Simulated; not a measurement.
Results of a calculation; reference values are marked as such.
U88+, configuration [He] 2s2.

Level of theory: scalar-relativistic Kohn-Sham, BLYP, spin-polarised, spherical densities, finite nucleus; Fermi nuclear charge, rms radius 5.8571 fm (a radial shooting solver on a logarithmic mesh with Libxc functionals).

Energy parts (eV):
total: -327682.15
kinetic: 432970.46
electron-nucleus: -765356.76
Hartree: 7281.77
exchange-correlation: -2577.62

Orbitals (lengths in bohr, moments of r in powers of bohr; <r^-3> diverges for s and p1/2; r(max) is where P^2 peaks; r(90%) holds 90 % of the orbital's charge):
| orbital | occ. | eigenvalue (eV) | r(90%) | r(max) | <1/r> | <r^-3> |
|---|---|---|---|---|---|---|
| 1s | 2 | -128231.1 | 0.0252 | 0.008118 | 122.9 | - |
| 2s | 2 | -32313.18 | 0.0861 | 0.04724 | 30.08 | - |

The highest occupied level is 2s at -32313 eV. The density falls to 0.001 e/bohr^3 at r = 0.23 bohr. Summed over all electrons, <r^2> = 0.007798 bohr^2, which gives a Langevin (diamagnetic) susceptibility term of -0.00618 x 10^-6 cm^3/mol. For comparison, the ionisation energy in NIST's Atomic Spectra Database is 32400 eV (theoretical). In exact Kohn-Sham theory the highest level is minus the ionisation energy; the functional's error, spin-orbit coupling or QED terms that a run lacks, the filling of open shells and the uncertainty of a tabulated value can all part the two.

Beside tabulated values, note that scalar-relativistic runs lack spin-orbit coupling.

Run time: the calculation behind this took 0.06 s of wall time on one thread (processor not recorded).
